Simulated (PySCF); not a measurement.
The vertical singlet excitations below were computed for one of the candidates. Theory: TDDFT B3LYP/def2-SVPD, vertical, gas phase, core orbitals frozen in the response (PySCF). Geometries: PBE0-D3(BJ)/def2-SVP, one conformer each.

```
state  ν̃ (cm⁻¹)       f  main configurations (H = HOMO, L = LUMO)
   S1      44110  0.0012                               H-1→L (98%)
   S2      47950   0.012                               H-2→L (95%)
   S3      50220   0.308                    H→L (67%), H→L+1 (27%)
   S4      51020   0.140                    H→L+1 (72%), H→L (24%)
   S5      54950   0.019                             H-1→L+1 (97%)
   S6      57990  0.0040                               H→L+2 (97%)
   S7      58870  0.0008                H-2→L+1 (73%), H-3→L (17%)
   S8      59070   0.039   H-3→L (39%), H→L+3 (36%), H-2→L+1 (22%)
   S9      59080   0.029                  H→L+3 (54%), H-3→L (41%)
  S10      61270   0.049              H-1→L+2 (69%), H-1→L+3 (28%)
```

Triplets computed (Tamm–Dancoff): 3.98, 5.00, 5.79, 6.24 eV.

Task: Which structure fits? All have the formula C5H9BO2.
A. `C[C@@H]1C/C1=C/B(O)O`
B. `[C@@H]1([C@@H]2[C@H](C1)C2)B(O)O`
C. `C#C[C@@H](CC)B(O)O`
D. `C=C=CB(OC)OC`

Result: A. Its S1 lies at 5.47 eV; the nearest of the others has S1 at 4.99 eV. S1 is HOMO-1→LUMO (98%). Löwdin shares by element: HOMO carbon 75% or more, boron 6% (atoms not listed hold the other 20%); LUMO carbon 55% or more, boron 14% (atoms not listed hold the other 31%). At the same level the other candidates give, for their lowest levels:
- `C#C[C@@H](CC)B(O)O`: 6.48 eV (f 0.001); 6.59 eV (f 0.011); 6.64 eV (f 0.008); 6.84 eV (f 0.006); 6.95 eV (f 0.005); T1 5.41 eV; HOMO -7.58, LUMO -0.17 eV
- `C=C=CB(OC)OC`: 4.99 eV (f 0.000); 6.17 eV (f 0.013); 6.20 eV (f 0.201); 6.50 eV (f 0.124); 6.63 eV (f 0.015); T1 4.22 eV; HOMO -7.19, LUMO -0.81 eV
- `OB(O)[C@@H]1C[C@@H]2C[C@@H]21`: 6.04 eV (f 0.008); 6.67 eV (f 0.030); 6.78 eV (f 0.003); 6.85 eV (f 0.005); 7.05 eV (f 0.011); T1 5.97 eV; HOMO -7.00, LUMO -0.20 eV

The values belong to the conformer `[CH3:1][C@@H:2]1[CH2:3]/[C:4]1=[CH:5]/[B:6]([OH:7])[OH:8]`: C4–C5–B6–O7 0°, H–O7–B6–C5 180°, H–O8–B6–C5 0°.

Run times: 4 timed runs behind this (TDDFT B3LYP/def2-SVPD; inputs of 17 atoms) needed 3.2 to 9 min of wall time each, on one thread of various Arm Neoverse processors. The hosts were shared with other jobs, which can slow a run.
